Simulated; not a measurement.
The input (input.yaml):

```yaml
crystal:
  periodic: [false, false, false]
  atoms:
    - { symbol: B, position_ang: [-1.018718, 1.664036, 1.07589] }
    - { symbol: C, position_ang: [0.771413, 0.019001, -0.520522] }
    - { symbol: C, position_ang: [-0.007651, -1.26798, -0.28231] }
    - { symbol: O, position_ang: [-1.352243, 2.358149, 0.160235] }
    - { symbol: H, position_ang: [0.121518, 0.86358, -0.723214] }
    - { symbol: H, position_ang: [-0.714825, 1.000955, 2.003396] }
    - { symbol: H, position_ang: [1.436316, -0.081945, -1.391905] }
    - { symbol: H, position_ang: [1.416465, 0.271681, 0.336179] }
    - { symbol: H, position_ang: [-0.664669, -1.19236, 0.599738] }
    - { symbol: H, position_ang: [0.661187, -2.125838, -0.113833] }
    - { symbol: H, position_ang: [-0.648693, -1.50928, -1.143655] }
basis:
  gaussian: { orbitals: def2-SVP }
hamiltonian:
  xc: cam_b3lyp
relax:
  f_tol: 0.03
  max_steps: 50
```

Command:

```bash
$ dft run input.yaml --threads 2 --pin off --max-ram 3072MiB --backend cpu --events-out ev --progress --plain --runs-dir out
```

Hardware: 2 threads of Arm Neoverse V1, on a shared host.

Roughly how long does this run take, and how much memory?

96 s, with a peak of 0.2 GiB, for 50 ionic steps.
